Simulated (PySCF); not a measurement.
CH9NSSi2.
Bonds: C1–S2, S2–Si3, Si3–Si4, Si4–N5. Hydrogens: H6, H7, H8 on C1; H9, H10 on Si3; H11, H12 on Si4; H13, H14 on N5.

Level of theory: PBE0-D3(BJ)/def2-SVP geometry optimisation, gas phase in PySCF.

Question: List the bond lengths, angles and torsions at this level.

Answer: 
```tsv
bond	length (bohr)	order
C1–S2	3.442	single
S2–Si3	4.054	single
Si3–Si4	4.431	single
Si4–N5	3.281	single
C1–H6, C1–H7, C1–H8	2.077	single
Si3–H9, Si3–H10	2.835	single
Si4–H11	2.842	single
Si4–H12	2.824	single
N5–H13, N5–H14	1.917	single
```

Bonds in one row agree within 0.02 bohr and their mean is given. Orders are formal, as drawn. A selection of angles:
```tsv
angle	degrees
S2–C1–H6	111.3
S2–C1–H8	106.8
H6–C1–H7	109.7
C1–S2–Si3	100.7
S2–Si3–Si4	107.0
S2–Si3–H9	110.7
Si4–Si3–H9	110.5
H9–Si3–H10	106.5
Si3–Si4–N5	107.0
Si3–Si4–H11	108.2
Si3–Si4–H12	110.2
N5–Si4–H11	116.7
N5–Si4–H12	107.7
H11–Si4–H12	107.0
Si4–N5–H13	119.2
H13–N5–H14	110.4
```

Torsions: C1–S2–Si3–Si4 -178° (antiperiplanar); S2–Si3–Si4–N5 -170° (antiperiplanar). The mirror-image conformer, all signs reversed, is as good.

Si3 (SiH2 silicon) is tetrahedral (angles from 106.5° to 111.3°). N5 (silicon-bound nitrogen) has angles 119.4°, 119.2° and 110.4°, sum 348.9°, 0.23 Å off the plane of its three neighbours. Si4 (SiH2 silicon) is distorted tetrahedral (angles from 107.0° to 116.7°).

Point group: C1 (no symmetry element, even within 0.4 Å). Stationary, but not proved a minimum. One conformer, not necessarily the lowest (C1–S2–Si3–Si4 -178°, S2–Si3–Si4–N5 -170°, Si3–Si4–N5–H 55° and -165°).

Cost: the PBE0-D3(BJ)/def2-SVP geometry optimisation behind this (14 atoms in its input) took 47 s of wall time on one thread of Arm Neoverse V2, with a peak memory of 0.52 GiB. The host was shared with other jobs.
